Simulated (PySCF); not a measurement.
C7H8O2S.
Cartesian coordinates in Å at the PBE0-D3(BJ)/def2-SVP level; atoms count from 1:
```
atom  x, y, z in Å
C1     2.3700    0.6271    0.7479
S2     1.4963   -0.8987    0.4375
O3     2.1521   -1.5482   -0.6941
O4     1.3405   -1.5827    1.7191
C5    -0.1198   -0.3665   -0.0971
C6    -0.3244   -0.0641   -1.4420
C7    -1.5906    0.3469   -1.8505
C8    -2.6294    0.4379   -0.9227
C9    -2.4113    0.1134    0.4165
C10   -1.1482   -0.2953    0.8390
H11    1.8588    1.1825    1.5438
H12    3.3748    0.3219    1.0714
H13    2.4250    1.2090   -0.1804
H14    0.4982   -0.1756   -2.1519
H15   -1.7719    0.5860   -2.9008
H16   -3.6222    0.7562   -1.2494
H17   -3.2321    0.1706    1.1349
H18   -0.9477   -0.5769    1.8749
```

The calculation used PySCF 2.14.0, PBE0-D3(BJ)/def2-SVP geometry optimisation, gas phase.

Take the most abundant isotopes and a rigid rotor. The values belong to one conformer with, in the numbering `[CH3:1][S:2](=[O:3])(=[O:4])[c:5]1[cH:6][cH:7][cH:8][cH:9][cH:10]1`, C1–S2–C5–C6 86°.

(1) What are A, B and C (cm⁻¹)?

(2) What kind of rotor is it?

(3) Is it planar, by Δ = Ic − Ia − Ib?

(4) Give the other two planar moments, Paa and Pbb, and the rms extents of the mass along the axes.

(5) List the rotational levels J(Ka,Kc) to J = 4 (MHz).

(6) Predict some low-J microwave lines.

Results:

(1) Ia = 200.79, Ib = 611.51, Ic = 696.84 u·Å²; 505379 MHz·u·Å²/I gives 2517, 826.4 and 725.2 MHz, that is A = 0.08396, B = 0.02757, C = 0.02419 cm⁻¹.

(2) An asymmetric top; Ray's κ = -0.887.

(3) Not planar: Δ = Ic − Ia − Ib = -115.46 u·Å². For a rigid frame Δ = −2 Σ m c², so Σ m c² = 57.73 u·Å² lies off the ab plane: 11.32 from hydrogen and 46.41 from heavier atoms. The atom farthest from that plane is 2.17 Å away.

(4) Paa = Σ m a² = (Ib + Ic − Ia)/2 = 553.78 and Pbb = Σ m b² = (Ia + Ic − Ib)/2 = 143.06 u·Å². With the mass M = 156.02 u, the rms extents √(P/M) along a, b and c are 1.88, 0.96, 0.61 Å.

(5) Above 0(0,0):
J = 1: 1(0,1) 1552, 1(1,1) 3242, 1(1,0) 3343
J = 2: 2(0,2) 4651, 2(1,2) 6244, 2(1,1) 6548, 2(2,1) 11620, 2(2,0) 11624
J = 3: 3(0,3) 9288, 3(1,3) 10745, 3(1,2) 11352, 3(2,2) 16275, 3(2,1) 16297, 3(3,1) 24983, 3(3,0) 24983
J = 4: 4(0,4) 15451, 4(1,4) 16741, 4(1,3) 17752, 4(2,3) 22478, 4(2,2) 22544, 4(3,2) 31199, 4(3,1) 31199, 4(4,1) 43379, 4(4,0) 43379
Those of J = 1 are B + C, A + C and A + B.

(6) The dipole components are |μa| = 3.37 D, |μb| = 0.32 D, |μc| = 3.54 D. The squared components, which scale the intensities, stand as 0.91 : 0.01 : 1.00 (a : b : c). Some lines, for components of 0.1 D or more:

```csv
type,branch,"J(Ka,Kc)",MHz,lower level (cm⁻¹)
a,Q,"2(1,1) ← 2(1,2)",304,0.208
b,R,"2(0,2) ← 1(1,1)",1408,0.108
a,R,"1(0,1) ← 0(0,0)",1552,0.000
c,Q,"2(1,2) ← 2(0,2)",1594,0.155
c,Q,"1(1,1) ← 1(0,1)",1691,0.052
b,Q,"1(1,0) ← 1(0,1)",1792,0.052
b,Q,"2(1,1) ← 2(0,2)",1897,0.155
a,R,"2(1,2) ← 1(1,1)",3002,0.108
a,R,"2(0,2) ← 1(0,1)",3099,0.052
a,R,"2(1,1) ← 1(1,0)",3205,0.112
b,R,"1(1,1) ← 0(0,0)",3242,0.000
c,R,"1(1,0) ← 0(0,0)",3343,0.000
b,R,"2(1,2) ← 1(0,1)",4693,0.052
c,R,"2(1,1) ← 1(0,1)",4996,0.052
c,Q,"2(2,1) ← 2(1,1)",5072,0.218
b,Q,"2(2,0) ← 2(1,1)",5076,0.218
b,Q,"2(2,1) ← 2(1,2)",5375,0.208
b,R,"2(2,1) ← 1(1,0)",8276,0.112
c,R,"2(2,0) ← 1(1,0)",8281,0.112
c,R,"2(2,1) ← 1(1,1)",8377,0.108
b,R,"2(2,0) ← 1(1,1)",8382,0.108
```

Not checked by PBE0-D3(BJ)/def2-SVP frequencies. Constants of a rigid frame at the computed geometry: no zero-point averaging, no centrifugal distortion. A rigid rotor knows nothing of internal rotation, which can split or shift real lines.

The PBE0-D3(BJ)/def2-SVP geometry optimisation behind this (18 atoms in its input) took 2.8 min of wall time on one thread (processor not recorded).
